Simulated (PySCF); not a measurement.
Compound: C6H11O2P.
Z-matrix (Å and degrees, PBE0-D3(BJ)/def2-SVP geometry), rows numbered from 1:
```
C 
P   1  1.8110
O   2  1.4996  1  115.16
C   2  1.8260  1  107.09  3  -126.63
C   4  1.5328  2  108.76  1  -170.53
C   5  1.5197  4  113.43  2    59.44
O   6  1.2067  5  121.58  4   125.67
C   6  1.5198  5  116.77  4   -55.75
C   8  1.5330  6  113.61  5    55.43
H   1  1.1000  2  108.67  3   -59.24
H   1  1.0997  2  108.43  3    58.25
H   1  1.0996  2  112.02  3   179.36
H   4  1.1015  2  108.29  1    69.29
H   4  1.1029  2  110.07  1   -48.40
H   5  1.0988  4  111.60  2  -178.85
H   5  1.1044  4  108.08  2   -59.71
H   8  1.1043  6  107.41  5   -63.98
H   8  1.0988  6  107.67  5   179.50
H   9  1.1013  2  108.26  1   -69.66
H   9  1.1031  2  110.01  1    47.95
```

Level: PBE0/pcSseg-1 in PySCF, non-relativistic, on one gas-phase PBE0-D3(BJ)/def2-SVP geometry that isn't relaxed in the solvent. The solvent is an IEF-PCM continuum (Bondi radii, 1.10 Å for H, scaled by 1.2). Only the electrostatic response of the medium enters.

```tsv
run	E − E(gas) (kJ/mol)	HOMO (eV)	HOMO–LUMO gap (eV)	dipole (D)
gas	0.00	-7.30	6.58	3.77
P	-56.77	-7.34	6.69	5.12
Q	-25.87	-7.30	6.63	4.33
```

Question: The runs were made in benzene and dimethylsulfoxide. Which run belongs to which solvent?

Answer: P = dimethylsulfoxide, Q = benzene. The dielectric constants are 2.271 (benzene), 46.83 (dimethylsulfoxide), and the energy falls further as ε rises. In this model the ground state sees the solvent through ε alone.

Question: How constant is the ratio of the lowering to (ε − 1)/(2ε + 1)?

Answer: 
| solvent | (ε − 1)/(2ε + 1) | E − E(gas) (kJ/mol) | ratio (kJ/mol) | polarisation term (kJ/mol) |
| --- | --- | --- | --- | --- |
| benzene | 0.229 | -25.87 | -112.8 | -27.97 |
| dimethylsulfoxide | 0.484 | -56.77 | -117.2 | -67.65 |

The ratio changes by +3.9 % in size from benzene to dimethylsulfoxide. The polarisation term is half the interaction of the solute with the induced surface charges.

Run times: 3 timed runs behind this (PBE0/pcSseg-1 NMR shielding; inputs of 20 atoms) took 39 to 41 s of wall time each, on one thread of Arm Neoverse V1. The hosts were shared with other jobs, which can slow a run.
